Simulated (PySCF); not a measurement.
**Frontier orbitals and the lowest excitations**

C₄H₉F₂S (charge +1).
Numbering: `[CH3:1][S@+:2]([CH2:3][F:4])[CH2:5][CH2:6][F:7]` (hydrogens: H8, H9, H10 on C1; H11, H12 on C3; H13, H14 on C5; H15, H16 on C6)

Cartesian coordinates in Å at the GFN2-xTB level; atoms count from 1:
```xyz
16
C4H9F2S angstrom
C      0.736   -1.146   -1.118
S      0.307    0.564   -0.731
C      1.856    1.056    0.161
F      2.066    0.187    1.164
C     -0.785    0.345    0.735
C     -2.207    0.022    0.302
F     -2.215   -1.162   -0.382
H     -0.176   -1.673   -1.387
H      1.208   -1.624   -0.263
H      1.407   -1.138   -1.972
H      1.728    2.062    0.572
H      2.695    1.007   -0.540
H     -0.374   -0.455    1.352
H     -0.779    1.285    1.284
H     -2.624    0.783   -0.365
H     -2.851   -0.102    1.179
```

Theory: TDDFT PBE0/def2-SVPD, vertical, gas phase, core orbitals frozen in the response in PySCF 2.14.0, density-fitted response routines.

Kohn–Sham orbitals with the atoms that hold most of them (Löwdin shares over 4%, at most four atoms; ? is withheld):

| orbital | ε (eV) | atoms |
| --- | --- | --- |
| HOMO-3 | -15.56 | F4 46%, C3 23%, H11 12%, H12 8% |
| HOMO-2 | -14.88 | S2 35%, F7 22%, C5 10%, C1 8% |
| HOMO-1 | -14.45 | ? |
| HOMO | -14.24 | ? |
| LUMO | -5.36 | S2 48%, C3 16%, C5 12%, C1 6% |
| LUMO+1 | -4.96 | S2 49%, C1 15%, C5 14%, C3 6% |
| LUMO+2 | -4.01 | S2 26%, C3 19%, C1 11%, C5 10% |

(1) Which atoms hold the HOMO, and with what shares?

(2) Give the leading atoms of the HOMO-1.

(3) The HOMO–LUMO gap is 8.88 eV. Where does the response calculation put the lowest singlet, and from which orbitals?

(4) One configuration dominates each of S1, S2, S3 and S6. Which, and how do the shares of the two leading atoms of either orbital change from the occupied to the empty one?

Results:

(1) F7 (bonded to C) 39%; C6 (bonded to C, F and 2 H) 23%; H16 (bonded to C) 11%; H15 (bonded to C) 10%. By element: fluorine 39% or more, carbon 23% or more, hydrogen 21% or more.

(2) F7 (bonded to C) 30%; S2 (bonded to 3 C) 18%; C5 (bonded to C, S and 2 H) 13%; C6 (bonded to C, F and 2 H) 13%. By element: fluorine 30% or more, carbon 25% or more, sulfur 18%.

(3) S1 is at 7.66 eV (f = 0.022), 1.23 eV below the gap, made of HOMO→LUMO (91%). 

(4) 
- S1 (7.66 eV, f 0.022), HOMO→LUMO (91%): F7 39% → at most 6%, C6 23% → at most 6%, S2 at most 11% → 48%, C3 at most 11% → 16%
- S2 (7.83 eV, f 0.013), HOMO-1→LUMO (83%): F7 30% → at most 6%, S2 18% → 48%, C3 at most 13% → 16%
- S3 (8.05 eV, f 0.026), HOMO→LUMO+1 (74%): F7 39% → at most 6%, C6 23% → at most 6%, S2 at most 11% → 49%, C1 at most 11% → 15%
- S6 (8.57 eV, f 0.029), HOMO-2→LUMO+1 (87%): S2 35% → 49%, F7 22% → at most 6%, C1 8% → 15%

Löwdin shares depend on the basis, the more so with diffuse functions.

One conformer stands for the species.

The TDDFT PBE0/def2-SVPD run behind this (16 atoms in its input) took 29 s of wall time on one thread (processor not recorded).
